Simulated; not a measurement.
The bismuth ion Bi+, configuration [Hg] 6p2.

Method: Dirac Kohn-Sham, PBEsol, spin-unpolarised, spherical densities, finite nucleus; open shells fill j = l - 1/2 first; Fermi nuclear charge, rms radius 5.5211 fm; computed with a radial shooting solver on a logarithmic mesh with Libxc functionals.

Energy parts (eV):
total: -586921.23
kinetic: 685467.59
electron-nucleus: -1486900.25
Hartree: 225193.47
exchange-correlation: -10682.05

Orbitals (lengths in bohr, moments of r in powers of bohr):
\begin{tabular}{lrrr}
orbital & occ. & eigenvalue (eV) & <r^2> \\ \hline
1s1/2 & 2 & -90427.65 & 0.0003466 \\
2s1/2 & 2 & -16240.40 & 0.005192 \\
2p1/2 & 2 & -15612.89 & 0.003644 \\
2p3/2 & 4 & -13294.74 & 0.004824 \\
3s1/2 & 2 & -3924.928 & 0.03363 \\
3p1/2 & 2 & -3639.391 & 0.03051 \\
3p3/2 & 4 & -3120.421 & 0.03682 \\
3d3/2 & 4 & -2649.152 & 0.02803 \\
3d5/2 & 6 & -2539.073 & 0.02973 \\
4s1/2 & 2 & -905.7912 & 0.1607 \\
4p1/2 & 2 & -781.3206 & 0.1626 \\
4p3/2 & 4 & -653.3291 & 0.1935 \\
4d3/2 & 4 & -450.0491 & 0.2001 \\
4d5/2 & 6 & -426.1539 & 0.2106 \\
5s1/2 & 2 & -164.2320 & 0.7751 \\
4f5/2 & 6 & -162.2558 & 0.2292 \\
4f7/2 & 8 & -156.7643 & 0.2356 \\
5p1/2 & 2 & -120.9752 & 0.8832 \\
5p3/2 & 4 & -96.2474 & 1.072 \\
5d3/2 & 4 & -35.8862 & 1.696 \\
5d5/2 & 6 & -32.8820 & 1.823 \\
6s1/2 & 2 & -21.3914 & 5.141 \\
6p1/2 & 2 & -12.5972 & 7.627 \\
6p3/2 & 0 & -10.3314 & 9.683 \\
\end{tabular}

The highest occupied level is 6p1/2 at -12.597 eV. The density falls to 0.001 e/bohr^3 at r = 4.20 bohr.

Cost: the calculation behind this needed 0.15 s of wall time on one thread (processor not recorded).
